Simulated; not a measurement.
Results of a calculation; reference values are marked as such.
Initial-state core-level shifts of neutral livermorium when its valence configuration changes from [Rn] 5f14 6d10 7s2 7p4. Level of theory: Dirac Kohn-Sham, LDA (Slater exchange, Perdew-Wang correlation), spin-unpolarised, spherical densities, finite nucleus; open shells fill j = l - 1/2 first; Fermi nuclear charge, rms radius 6.12 fm (estimated from 0.836 A^(1/3) + 0.57 fm) (a radial shooting solver on a logarithmic mesh with Libxc functionals). Shifts are changes of the shell-averaged eigenvalues in eV (positive: less bound); the change of the density at the nucleus, which sets a Mossbauer isomer shift, is in e/bohr^3, on a base of 5.027e+07.

valence                     2s       3s       3p       4d  density at nucleus
5f14 6d9 7s2 7p5        -5.126   -5.106   -5.101   -5.056                +807
5f13 6d10 7s2 7p5      -15.452  -16.537  -16.529  -15.890               +2552
5f13 6d10 7s1.5 7p5.5  -16.797  -17.878  -17.870  -17.231                +627
5f12.5 6d10 7s2 7p5.5  -23.300  -24.941  -24.928  -23.942               +3850
5f13.5 6d10 7s2 7p4.5   -7.686   -8.224   -8.220   -7.910               +1269
5f14 6d10 7s1 7p5       -2.747   -2.741   -2.741   -2.744               -3543
5f14 6d10 7s0.5 7p5.5   -4.068   -4.059   -4.058   -4.062               -5425
5f12 6d10 7s2 7p6      -31.231  -33.437  -33.418  -32.066               +5162
5f14 6d9 7s1 7p6        -7.770   -7.742   -7.736   -7.692               -3005

Run times: 10 timed runs behind this took 0.27 to 0.28 s of wall time each (median 0.27 s), on one thread (processor not recorded).
